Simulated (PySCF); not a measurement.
CH$_{2}$N (SMILES C#[NH+]), charge +1, singlet, at a GFN2-xTB geometry.

PySCF was given this input:
```python
from pyscf import gto, scf

mol = gto.Mole()
mol.atom = '''
    C    -0.000000   -0.000000   -0.600338
    N     0.000000    0.000000    0.532667
    H    -0.000000   -0.000000   -1.674882
    H     0.000000    0.000000    1.548240
'''
mol.basis = '6-31+g*'
mol.charge = 1
mol.spin = 0
mol.verbose = 4
mol.build()

mf = scf.RHF(mol)
mf = mf.density_fit(auxbasis='def2-universal-jkfit')
mf.kernel()
```

Task: What nuclear repulsion energy does DF-HF/6-31+G* (PySCF) give?

Result: 29.5385 Eh

Task: What HOMO energy does DF-HF/6-31+G* give?

Result: -23.00 eV

Task: Give the number of basis functions at the level DF-HF/6-31+G*.

Result: 40
